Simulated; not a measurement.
Cf XCI, configuration [He] 2s2 2p4. Method: scalar-relativistic Kohn-Sham, r2SCAN, spin-polarised, spherical densities, finite nucleus; open shells are filled with parallel spins first (spin-orbit coupling, left out, can overturn this in heavy ions); meta-GGA in the generalised Kohn-Sham scheme; Fermi nuclear charge, rms radius 5.84 fm (estimated from 0.836 A^(1/3) + 0.57 fm); computed with a radial shooting solver on a logarithmic mesh with Libxc functionals.

Radial electron density D(r) = 4 pi r^2 rho(r):

r (bohr)  D(r) (e/bohr)  spin D(r)
0.001475          47.04     0.0132
0.001637          52.70     0.0196
0.001816          58.84     0.0286
0.002031          65.94     0.0425
0.002254          72.96     0.0606
0.002501          80.33     0.0858
0.002775          87.95      0.121
0.003104          96.31      0.173
0.003444          104.1      0.240
0.003821          111.6      0.332
0.00424           118.7      0.457
0.004705          125.0      0.626
0.005263          130.8      0.873
0.005839          134.9       1.18
0.006479          137.5       1.59
0.00719           138.3       2.13
0.007978          137.3       2.83
0.008923          134.1       3.82
0.009901          129.3       4.99
0.01099           123.1       6.47
0.01219           116.0       8.29
0.01353           108.7       10.5
0.01513           101.4       13.3
0.01679           96.23       16.4
0.01863           93.23       19.8
0.02067           92.94       23.6
0.02293           95.49       27.4
0.02565           101.0       31.4
0.02846           107.6       34.7
0.03158           114.3       37.3
0.03505           119.4       38.8
0.03889           121.2       39.0
0.04349           118.1       37.4
0.04826           109.9       34.5
0.05355           97.08       30.2
0.05942           80.85       25.0
0.06593           63.09       19.5
0.07375           44.57       13.9
0.08183           29.72       9.35
0.0908            18.16       5.79
0.1007            10.08       3.27
0.1127            4.749       1.57
0.125             2.090      0.708
0.1387           0.8074      0.281
0.154            0.2704     0.0965
0.1708          0.07728     0.0284
0.1911          0.01649    0.00624
0.212          0.003211    0.00125
0.2352        0.0005041   0.000202

D(r) has 2 maxima, at r = 0.00713, 0.0386 bohr, and minima at 0.0199 bohr, inside which lie 2.08 electrons.

Timing: the run behind this needed 0.09 s of wall time on one thread (processor not recorded).
